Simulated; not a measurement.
Reactions of `B[SiH2][SiH](C)N`.

Program: an electronic-structure code. Geometries: PBE0-D4/def2-TZVP. ΔE: electronic, gas phase. CCSD(T)/CBS adds triple-zeta CCSD(T) − MP2 to the extrapolated MP2 energy (def2 sets, frozen cores). This one scheme is used for every species. DFT in def2-TZVPP. B3LYP here is the variant with VWN-RPA as its local correlation; programs differ in this. Each species was taken in one conformer, which may not be the lowest.

| reaction | B3LYP-D4 (eV) | PBE-D4 (eV) |
| --- | --- | --- |
| `B[SiH2][SiH](C)N` → `B[SiH2]C` + `N[SiH]` | 1.68 | 1.85 |
| `B[SiH2][SiH](C)N` + H–F → `B[SiH2][SiH](N)F` + CH₄ | -1.68 | -1.52 |
| `B[SiH2][SiH](C)N` + NH₃ → `C[SiH](N)[SiH2]N` + BH₃ | -0.46 | -0.22 |
| `B[SiH2][SiH](C)N` + H–F → `B[SiH2][SiH](C)F` + NH₃ | -0.94 | -0.85 |

(1) Give the CCSD(T)/CBS values in the same order. (Estimate.)

Largest T1 diagnostic: 0.015, for `N[SiH]`.

## Answers

(1) The program gave: 1.72, -1.60, -0.46, -0.90 eV.

Wall-clock times of runs on species here: PBE0-D4/def2-TZVP vibrational analysis (8 runs), 1.2 s to 4.3 min each. They ran on 2 to 4 threads of various AMD EPYC, Arm Neoverse and Intel Xeon processors (where recorded). Some shared hosts; development build.
